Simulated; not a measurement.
Values are calculated unless marked as measured or tabulated.
Kinetic energies: the exact non-interacting value of the Kohn-Sham orbitals and orbital-free approximations, as 100 (|E| - |E exact|)/|E exact|, negative where the magnitude is too small. Species: Mc [Rn] 5f14 6d10 7s2 7p3; Fe3+ [Ar] 3d5; Rg [Rn] 5f14 6d10 7s1; Lr3+ [Rn] 5f14; Al3+ [Ne]. Level of theory: non-relativistic Kohn-Sham, PBE, spin-polarised, spherical densities, point nucleus (a radial shooting solver on a logarithmic mesh with Libxc functionals). Every spin shell is full or empty, so the densities are truly spherical. Functionals are evaluated on that one density, not self-consistently.

functional            Mc     Fe3+       Rg     Lr3+     Al3+
exact (hartree)  43582.6  1260.47  40074.9  33555.6  239.918
Thomas-Fermi       -4.10    -6.54    -4.14    -4.24    -7.68
TF + vW/9          -0.62    -0.75    -0.62    -0.63    -0.42
LC94               +0.04    0.00    +0.04    +0.04    +0.19
APBEK              +0.05    +0.10    +0.05    +0.06    +0.32
Perdew 92          -0.62    -0.73    -0.61    -0.62    -0.41
Pearson            -0.74    -1.30    -0.74    -0.76    -1.80
PG1               +10.79   +20.07   +10.94   +11.26   +27.62
DePristo-Kress     -0.21    -0.07    -0.20    -0.19    +0.13

Time and hardware: 5 timed runs behind this took 0.09 to 0.34 s of wall time each (median 0.3 s), on one thread (processor not recorded).
